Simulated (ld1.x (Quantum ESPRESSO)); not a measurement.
# caesium (Cs): ultrasoft pseudisation with PBE, scalar-relativistic reference atom.

ld1.x (Quantum ESPRESSO) 7.5 was run on this input:

```
&input
   title='Cs', zed=55., rel=1, dft='PBE', iswitch=3,
   config='[Xe] 5d0 6s0.75 6p0.25',
   nld=3, rlderiv=4.00, eminld=-4.0, emaxld=5.0, deld=0.02
 /
 &inputp
   pseudotype=3, tm=.true., lloc=-1, rcloc=2.20,
   nlcc=.false.,
   which_augfun='PSQ', rmatch_augfun_nc=.true.,
   file_pseudopw='Cs.UPF', file_wfcaegen='ae.wfc', file_wfcncgen='nc.wfc', file_beta='beta', file_chi='chi', file_wfcusgen='us.wfc'
 /
6
5S  1  0   2.00   0.00  2.25  2.85  0.0
6S  2  0   0.75   0.00  2.25  2.85  0.0
5P  2  1   6.00   0.00  3.10  3.45  0.0
6P  3  1   0.25   0.00  3.10  3.45  0.0
5D  3  2   0.00   0.00  2.75  3.70  0.0
5D  3  2   0.00   0.35  2.75  3.70  0.0
 &test
   configts(1)='5s2 5p6 5d0 6s0.75 6p0.25'
 /
```

Command:

```bash
ld1.x < Cs.in > Cs.out
```

The program printed (shortened: banner, matrices, multipoles, cross overlaps and the repeated all-electron block are left out):

```
Program LD1 v.7.5
     --------------------------- All-electron run ----------------------------

     Cs
     scalar relativistic calculation

     atomic number is 55.00
     dft =PBE   lsd =0 sic =0 latt =0  beta=0.20 tr2=1.0E-14
     Exchange-correlation= PBE
                           (   1   4   3   4   0   0   0)
     mesh =1251 r(mesh) = 101.25750 a.u. xmin = -7.00 dx = 0.01250
     1 Ry =  13.60569312 eV, c = 137.03599908

     n l     nl                  e(Ry)          e(Ha)          e(eV)
     1 0     1S 1( 2.00)     -2631.2873     -1315.6437    -35800.4880
     2 0     2S 1( 2.00)      -412.7634      -206.3817     -5615.9321
     2 1     2P 1( 6.00)      -370.2579      -185.1290     -5037.6160
     3 0     3S 1( 2.00)       -85.8305       -42.9152     -1167.7829
     3 1     3P 1( 6.00)       -72.1538       -36.0769      -981.7026
     4 0     4S 1( 2.00)       -16.2154        -8.1077      -220.6219
     4 1     4P 1( 6.00)       -11.8436        -5.9218      -161.1405
     3 2     3D 1(10.00)       -52.0857       -26.0428      -708.6614
     5 0     5S 1( 2.00)        -1.9888        -0.9944       -27.0586
     5 1     5P 1( 6.00)        -1.0170        -0.5085       -13.8375
     4 2     4D 1(10.00)        -5.4814        -2.7407       -74.5777
     5 2     5D 1( 0.00)        -0.0423        -0.0212        -0.5757
     6 0     6S 1( 0.75)        -0.1657        -0.0828        -2.2543
     6 1     6P 1( 0.25)        -0.0658        -0.0329        -0.8957

     final scf error:  5.9E-15 reached in  27 iterations

     Etot =  -15573.842764 Ry,   -7786.921382 Ha, -211892.925396 eV

     Ekin =   16409.314777 Ry,    8204.657388 Ha,  223260.101209 eV
     Encl =  -37686.787021 Ry,  -18843.393510 Ha, -512754.858998 eV
     Eh   =    6087.600283 Ry,    3043.800141 Ha,   82826.021300 eV
     Exc  =    -383.970803 Ry,    -191.985401 Ha,   -5224.188907 eV

     normalization and overlap integrals

     s(1S/1S) =  1.000000  <r> =   0.0261  <r2> =    0.0009  r(max) =   0.0169
     s(2S/2S) =  1.000000  <r> =   0.1121  <r2> =    0.0148  r(max) =   0.0947
     s(2P/2P) =  1.000000  <r> =   0.0982  <r2> =    0.0118  r(max) =   0.0765
     s(3S/3S) =  1.000000  <r> =   0.2990  <r2> =    0.1022  r(max) =   0.2739
     s(3P/3P) =  1.000000  <r> =   0.2970  <r2> =    0.1023  r(max) =   0.2672
     s(4S/4S) =  1.000000  <r> =   0.6947  <r2> =    0.5447  r(max) =   0.6409
     s(4P/4P) =  1.000000  <r> =   0.7394  <r2> =    0.6221  r(max) =   0.6738
     s(3D/3D) =  1.000000  <r> =   0.2736  <r2> =    0.0884  r(max) =   0.2215
     s(5S/5S) =  1.000000  <r> =   1.7409  <r2> =    3.4172  r(max) =   1.5375
     s(5P/5P) =  1.000000  <r> =   2.0848  <r2> =    4.9631  r(max) =   1.7863
     s(4D/4D) =  1.000000  <r> =   0.8366  <r2> =    0.8151  r(max) =   0.7172
     s(5D/5D) =  1.000000  <r> =   5.9914  <r2> =   46.7531  r(max) =   3.3373
     s(6S/6S) =  1.000000  <r> =   5.6675  <r2> =   36.6882  r(max) =   4.7359
     s(6P/6P) =  1.000000  <r> =   8.0744  <r2> =   74.6733  r(max) =   6.7205

     ------------------------ End of All-electron run ------------------------

     --------------------- Generating US pseudopotential ---------------------

      Generating local potential from pseudized AE potential:
      Matching radius rcloc =   2.2000

      Local pseudo, rcloc= 2.209 Estimated cut-off energy=     5.11 Ry
      Wfc-us  5S rcutus= 2.837  Estimated cut-off energy=     6.85 Ry
      Wfc-us  6S rcutus= 2.837  Estimated cut-off energy=    13.82 Ry
      Wfc-us  5P rcutus= 3.465  Estimated cut-off energy=     7.14 Ry
      Wfc-us  6P rcutus= 3.465  Estimated cut-off energy=    13.29 Ry
      Wfc-us  5D rcutus= 3.735  Estimated cut-off energy=     7.98 Ry
      Wfc-us  5D rcutus= 3.735  Estimated cut-off energy=     9.62 Ry

     Q pseudized with Bessel functions
     Expected ecutrho=      54.6290 due to l1=  2   l2=  2

     ------------------- End of pseudopotential generation -------------------

     Computing logarithmic derivative in   4.00057
     Computing logarithmic derivative in   4.00057
     Computing the partial wave expansion
     R is outside the sphere for l=    0 j= 0.00
     R is outside the sphere for l=    0 j= 0.00
     R is outside the sphere for l=    1 j= 0.00
     R is outside the sphere for l=    1 j= 0.00
     R is outside the sphere for l=    2 j= 0.00
     R is outside the sphere for l=    2 j= 0.00

     ---------------------- Testing the pseudopotential ----------------------

     Cs
     scalar relativistic calculation

     atomic number is 55.00   valence charge is  9.00
     dft =PBE   lsd =0 sic =0 latt =0  beta=0.20 tr2=1.0E-14
     mesh =1251 r(mesh) = 101.25750 xmin = -7.00 dx = 0.01250

     n l     nl             e AE (Ry)        e PS (Ry)    De AE-PS (Ry)
     1 0     5S   1( 2.00)       -1.98877       -1.98876       -0.00001
     2 1     5P   1( 6.00)       -1.01703       -1.01703       -0.00001
     3 2     5D   1( 0.00)       -0.04231       -0.04231       -0.00000
     2 0     6S   1( 0.75)       -0.16569       -0.16569       -0.00000
     3 1     6P   1( 0.25)       -0.06583       -0.06583       -0.00000

     eps = 3.3E-15  iter =  4

     Etot =  -15573.842764 Ry,   -7786.921382 Ha, -211892.925396 eV
     Etotps =   -41.893101 Ry,     -20.946551 Ha,    -569.984682 eV

     Ekin =       8.631132 Ry,       4.315566 Ha,     117.432534 eV
     Encl =     -88.400039 Ry,     -44.200020 Ha,   -1202.743808 eV
     Ehrt =      33.543871 Ry,      16.771936 Ha,     456.387616 eV
     Ecxc =      -6.288622 Ry,      -3.144311 Ha,     -85.561064 eV
     Epseu=      10.620557 Ry,       5.310279 Ha,     144.500040 eV

     ---------------------- End of pseudopotential test ----------------------
```

The ghost test of this file was not conclusive. Its overlap operator is not positive definite in a basis up to 400 Ry (lowest eigenvalue p -0.29), so the file is unfit for use: the generalised eigenproblem breaks down once the basis is large enough, and its test numbers describe a broken file.

Generation and configuration tests took about 3.5 s on one core of a shared server CPU.

Transferability test of the new file with ld1.x, input:

```
&input
   title='Cs', zed=55., rel=1, dft='PBE', iswitch=2,
   config='[Xe] 5d0 6s0.75 6p0.25'
 /
 &test
   file_pseudo='Cs.UPF', nconf=8,
   configts(1)='5s2 5p6 5d0 6s0.75 6p0.25',
   configts(2)='5s2 5p6 5d0 6s1 6p0',
   configts(3)='5s2 5p6 5d0 6s0 6p0',
   configts(4)='5s2 5p6 5d0 6s0.5 6p0',
   configts(5)='5s2 5p6 5d0.5 6s0.5 6p0',
   configts(6)='5s2 5p6 5d0 6s0 6p1',
   configts(7)='5s1 5p6 5d0 6s1 6p0',
   configts(8)='5s2 5p6 5d1 6s0 6p0'
 /
```

```bash
ld1.x < Cs.test.in > Cs.test.out
```

Pseudopotential blocks of its output, shortened (energy terms left out):

```
     ---------------------- Testing the pseudopotential ----------------------

     n l     nl             e AE (Ry)        e PS (Ry)    De AE-PS (Ry)
     1 0     5S   1( 2.00)       -1.98877       -1.98876       -0.00001
     2 1     5P   1( 6.00)       -1.01703       -1.01703       -0.00001
     3 2     5D   1( 0.00)       -0.04231       -0.04231       -0.00000
     2 0     6S   1( 0.75)       -0.16569       -0.16569       -0.00000
     3 1     6P   1( 0.25)       -0.06583       -0.06583       -0.00000

     eps = 3.3E-15  iter =  4

     Etot =  -15573.842764 Ry,   -7786.921382 Ha, -211892.925395 eV
     Etotps =   -41.893101 Ry,     -20.946551 Ha,    -569.984682 eV

     ---------------------- End of pseudopotential test ----------------------

          ---------------------- Testing the pseudopotential ----------------------

     n l     nl             e AE (Ry)        e PS (Ry)    De AE-PS (Ry)
     1 0     5S   1( 2.00)       -1.96474       -1.96418       -0.00056
     2 1     5P   1( 6.00)       -0.99354       -0.99303       -0.00051
     3 2     5D   1( 0.00)       -0.02820       -0.02829        0.00008
     2 0     6S   1( 1.00)       -0.15333       -0.15333        0.00000
     3 1     6P   1( 0.00)       -0.05427       -0.05431        0.00004

     eps = 4.2E-15  iter =  7

     Etot =  -15573.867606 Ry,   -7786.933803 Ha, -211893.263387 eV
     Etotps =   -41.917939 Ry,     -20.958970 Ha,    -570.322616 eV
     dEtot_ae =      -0.024842 Ry
     dEtot_ps =      -0.024838 Ry,   Delta E=      -0.000004 Ry

     ---------------------- End of pseudopotential test ----------------------

          ---------------------- Testing the pseudopotential ----------------------

     n l     nl             e AE (Ry)        e PS (Ry)    De AE-PS (Ry)
     1 0     5S   1( 2.00)       -2.34740       -2.34583       -0.00157
     2 1     5P   1( 6.00)       -1.37222       -1.37073       -0.00149
     3 2     5D   1( 0.00)       -0.32319       -0.32275       -0.00045
     2 0     6S   1( 0.00)       -0.41445       -0.41420       -0.00024
     3 1     6P   1( 0.00)       -0.25144       -0.25172        0.00028

     eps = 1.2E-15  iter =  9

     Etot =  -15573.583621 Ry,   -7786.791811 Ha, -211889.399573 eV
     Etotps =   -41.633995 Ry,     -20.816997 Ha,    -566.459358 eV
     dEtot_ae =       0.259143 Ry
     dEtot_ps =       0.259107 Ry,   Delta E=       0.000037 Ry

     ---------------------- End of pseudopotential test ----------------------

          ---------------------- Testing the pseudopotential ----------------------

     n l     nl             e AE (Ry)        e PS (Ry)    De AE-PS (Ry)
     1 0     5S   1( 2.00)       -2.14318       -2.14232       -0.00085
     2 1     5P   1( 6.00)       -1.17062       -1.16984       -0.00078
     3 2     5D   1( 0.00)       -0.16437       -0.16438        0.00001
     2 0     6S   1( 0.50)       -0.28179       -0.28175       -0.00003
     3 1     6P   1( 0.00)       -0.15685       -0.15693        0.00009

     eps = 1.4E-15  iter =  8

     Etot =  -15573.759516 Ry,   -7786.879758 Ha, -211891.792741 eV
     Etotps =   -41.809844 Ry,     -20.904922 Ha,    -568.851911 eV
     dEtot_ae =       0.083248 Ry
     dEtot_ps =       0.083257 Ry,   Delta E=      -0.000009 Ry

     ---------------------- End of pseudopotential test ----------------------

          ---------------------- Testing the pseudopotential ----------------------

     n l     nl             e AE (Ry)        e PS (Ry)    De AE-PS (Ry)
     1 0     5S   1( 2.00)       -1.96788       -1.96847        0.00059
     2 1     5P   1( 6.00)       -0.99774       -0.99855        0.00081
     3 2     5D   1( 0.50)       -0.03437       -0.03438        0.00001
     2 0     6S   1( 0.50)       -0.15736       -0.15733       -0.00003
     3 1     6P   1( 0.00)       -0.06101       -0.06090       -0.00011

     eps = 5.7E-15  iter = 14

     Etot =  -15573.805662 Ry,   -7786.902831 Ha, -211892.420588 eV
     Etotps =   -41.855977 Ry,     -20.927988 Ha,    -569.479575 eV
     dEtot_ae =       0.037103 Ry
     dEtot_ps =       0.037125 Ry,   Delta E=      -0.000022 Ry

     ---------------------- End of pseudopotential test ----------------------

          ---------------------- Testing the pseudopotential ----------------------

     n l     nl             e AE (Ry)        e PS (Ry)    De AE-PS (Ry)
     1 0     5S   1( 2.00)       -2.05745       -2.05959        0.00214
     2 1     5P   1( 6.00)       -1.08389       -1.08587        0.00198
     3 2     5D   1( 0.00)       -0.08136       -0.08114       -0.00022
     2 0     6S   1( 0.00)       -0.19841       -0.19850        0.00009
     3 1     6P   1( 1.00)       -0.09521       -0.09516       -0.00006

     eps = 2.6E-16  iter = 10

     Etot =  -15573.766826 Ry,   -7786.883413 Ha, -211891.892201 eV
     Etotps =   -41.817117 Ry,     -20.908559 Ha,    -568.950866 eV
     dEtot_ae =       0.075938 Ry
     dEtot_ps =       0.075984 Ry,   Delta E=      -0.000046 Ry

     ---------------------- End of pseudopotential test ----------------------
```

The test run then stopped with an error in chargeps: “negative rho”.
